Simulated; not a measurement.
Relaxations of different proposals for one formula. CH6OSi, drawn as CO[SiH3]. Multiplicity 1 throughout.

Start A:

```xyz
9

C     -0.0374    -0.6682     1.1204
O     -0.9603    -0.2610     0.1415
Si    -0.1110     0.6228    -1.0805
H     -0.0086    -1.7772     1.2176
H      0.9745    -0.3405     0.8053
H     -0.2471    -0.1887     2.1034
H     -0.6482     1.9891    -1.1759
H     -0.2849    -0.0514    -2.3754
H      1.3231     0.6750    -0.7563
```
Charge 0, spin multiplicity 1.

The numbers are results of PBE/def2-TZVP, restricted as run, not measurements.

|  | start | first stationary point | final structure | point group; torsions H4-C1-O2-Si3, C1-O2-Si3-H7 (°) | ΔE (kcal/mol) |
|---|---|---|---|---|---|
| A | torsions set: H4-C1-O2-Si3 = -120 deg, C1-O2-Si3-H7 = -120 deg | minimum | same bonds | Cs; 180, -60 | 0.0 |
| B | torsions set: H4-C1-O2-Si3 = -120 deg, C1-O2-Si3-H7 = 180 deg | minimum | same bonds | Cs; -180, 180 | 0.0 |
| C | torsions set: H4-C1-O2-Si3 = 60 deg, C1-O2-Si3-H7 = -120 deg | first-order saddle (Cs; mode on H; against the end: another conformation, C–O–Si–H torsions 0/120° against 60/180°) | same bonds | Cs; 61, -180 | 0.0 |
| D | force-field geometry of the drawing | minimum | same bonds | Cs; 61, -60 | 0.0 |
| E | torsions set: H4-C1-O2-Si3 = 60 deg, C1-O2-Si3-H7 = 120 deg | minimum | same bonds | Cs; 61, -180 | 0.0 |
| F | torsions set: H4-C1-O2-Si3 = -60 deg, C1-O2-Si3-H7 = 180 deg | minimum | same bonds | Cs; -61, -180 | 0.0 |

A symmetric start tends to keep its symmetry and may stop on a saddle point; such points were followed down their imaginary modes. ΔE is the electronic energy of the final structure above the lowest one found. Bonds are judged by distance (1.2 times the sum of covalent radii, 1.32 for bridging hydrogen, 1.5 where pieces are held stiffly; atoms across a flat four-ring of two O, N, S or halogen bridges, and doubly bridged s-block atoms, are not joined). These are local relaxations, not a global search.
